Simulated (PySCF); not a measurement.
Electron correlation in No³⁺ (nobelium, charge +3)

[Rn] 5f13, 2F determinant. All numbers are calculated (PySCF 2.14, the spin-free X2C one-electron Hamiltonian (Gaussian nucleus), in cc-pVDZ-X2C (9s8p6d4f1g, 100 functions)). Frozen: [Xe] 4f14 5d10; 21 electrons correlated.

| level | correlation energy (mhartree) |
| --- | --- |
| CCSD | -740.28 |
| (T) | -13.41 |
| CCSD(T) | -753.69 |

Diagnostics: T1 = 0.0050, D1 = 0.0086, largest double amplitude 0.019.

Task: Is a single reference adequate?

Result: Yes, within this model without spin-orbit coupling: T1 lies below 0.03 and no double amplitude reaches 0.07.
